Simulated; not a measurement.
A made-up structure of C₂H₂OSe, singlet:

```
6
angstrom
C 1.6370 0.0807 0.1751
C 0.5107 -0.3000 0.3386
O -0.6848 -0.7234 0.5775
Se -1.9350 -0.4364 -0.7497
H 0.0980 -0.3961 1.3102
H -2.1661 0.9715 -0.3767
```

It is relaxed with PBE-D4/def2-SVP and then PBE0-D4/def2-TZVP. Atoms count as bonded within 1.22 times the sum of their covalent radii (H–H: 0.88 Å). The end point is not checked to be a true minimum.

(1) Does its bonding change? (A judgement: the text doesn't fix the answer.)

Answers

(1) Computed: Yes. Formed: C1–H5; broken: C2–H5, O3–H5.

Where it ends: The first stage lowers the energy by 5.99 eV in 20 steps. It ends as C₂H₂OSe ([CH][C][O][SeH]):
```
6
angstrom
C 1.0407 -0.0672 0.9657
C 0.0554 -0.5438 0.4735
O -1.0009 -1.1047 -0.0108
Se -1.9361 -0.1381 -1.2750
H 1.9195 0.3414 1.4009
H -2.6188 0.7088 -0.2794
```

Labels in which every atom is bracketed show which atoms are joined, not bond orders.

For scale, one of the runs: PBE0-D4/def2-TZVP relaxation, 153 basis functions, launched by `dft run in.yaml --threads 2 --pin off --events-out ev --progress --plain --max-ram 4352MiB`. The run took about 26 s on 2 CPU threads of an Arm Neoverse V1 (shared host).
